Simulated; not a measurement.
Values are calculated unless marked as measured or tabulated.
Sg2.5+, 103.5 electrons, occupied as [Rn] 5f14 6d2.5 7s1 (fractional occupations, a model configuration). Level of theory: scalar-relativistic Kohn-Sham, LDA (Slater exchange, Perdew-Wang correlation), spin-unpolarised, spherical densities, finite nucleus; Fermi nuclear charge, rms radius 5.97 fm (estimated from 0.836 A^(1/3) + 0.57 fm) (a radial shooting solver on a logarithmic mesh with Libxc functionals).

Radial electron density D(r) = 4 pi r^2 rho(r):

r (bohr)  D(r) (e/bohr)
0.001639          79.56
0.002221          103.3
0.003035          128.6
0.004146          150.2
0.005619          161.5
0.007676          158.6
0.01049           145.2
0.01421           138.6
0.01942           158.9
0.02652           200.7
0.03595           217.1
0.04911           186.6
0.06709           176.8
0.09093           212.6
0.1242            186.6
0.1697            142.8
0.23              164.6
0.3142            114.3
0.4293            63.33
0.5818            62.63
0.7948            41.73
1.086             22.44
1.472             10.80
2.01              3.937
2.747             1.275
3.722            0.2838
5.085           0.02250
6.947         0.0004131

D(r) has 5 maxima, at r = 0.00618, 0.0340, 0.0977, 0.232, 0.537 bohr, and minima at 0.0135, 0.0605, 0.168, 0.458 bohr, inside which lie 1.79, 10.63, 30.30, 63.14 electrons.

The run behind this took 0.18 s on one thread (processor not recorded).
